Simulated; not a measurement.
Program: an electronic-structure code.

Input:

```yaml
crystal:
  periodic: [false, false, false]
  atoms:
    - { symbol: B, position_ang: [0.097579, -0.642485, -0.046509] }
    - { symbol: O, position_ang: [-0.072483, -0.146483, 1.194187] }
    - { symbol: H, position_ang: [-0.918765, -0.356127, 1.567457] }
    - { symbol: C, position_ang: [1.419069, -0.421287, -0.868013] }
    - { symbol: H, position_ang: [1.839788, -1.374684, -1.181211] }
    - { symbol: H, position_ang: [1.208062, 0.135995, -1.779081] }
    - { symbol: H, position_ang: [2.169676, 0.119402, -0.302913] }
    - { symbol: F, position_ang: [-0.905774, -1.343002, -0.576514] }
    - { symbol: H, position_ang: [-0.197979, 3.51285, 1.6394] }
    - { symbol: H, position_ang: [-0.065472, 2.796521, 1.582996] }
basis:
  gaussian: { orbitals: "6-31G*" }
hamiltonian:
  xc: hf
neb:
  order_check: false
  images: 5
  f_tol: 0.03
  max_iterations: 8
  initial_path: linear
  final_atoms:
    - { symbol: B, position_ang: [-0.01012604, 0.53105798, -0.48407756] }
    - { symbol: O, position_ang: [0.11006051, 0.33016733, 1.93282507] }
    - { symbol: H, position_ang: [-0.60133018, -0.28840624, 2.04634351] }
    - { symbol: C, position_ang: [1.37721743, -0.11729905, -0.84599526] }
    - { symbol: H, position_ang: [1.39911212, -1.18719519, -0.66252797] }
    - { symbol: H, position_ang: [1.58093494, 0.04021546, -1.90595336] }
    - { symbol: H, position_ang: [2.1898862, 0.34761878, -0.29680353] }
    - { symbol: F, position_ang: [-1.11168424, -0.22157406, -0.47347666] }
    - { symbol: H, position_ang: [-0.18119765, 1.70931991, -0.42020662] }
    - { symbol: H, position_ang: [-0.17917208, 1.13679509, 2.33967139] }
  relax_end_points: true
```

Run as:

```bash
$ dft run input.yaml --threads 1 --pin off --max-ram 2048MiB --backend cpu --events-out ev --progress --plain --runs-dir out
```

Question: What does the program answer?

Answer: The input was rejected before any iteration.

```
Error: invalid value for `basis.gaussian`: such a run doesn't read neb.relax_end_points; remove what it names
```

The run behind this (10 atoms in its input) lasted 0.03 s of wall time on one thread of Arm Neoverse V1. The host was shared with other jobs. The program was a development build.
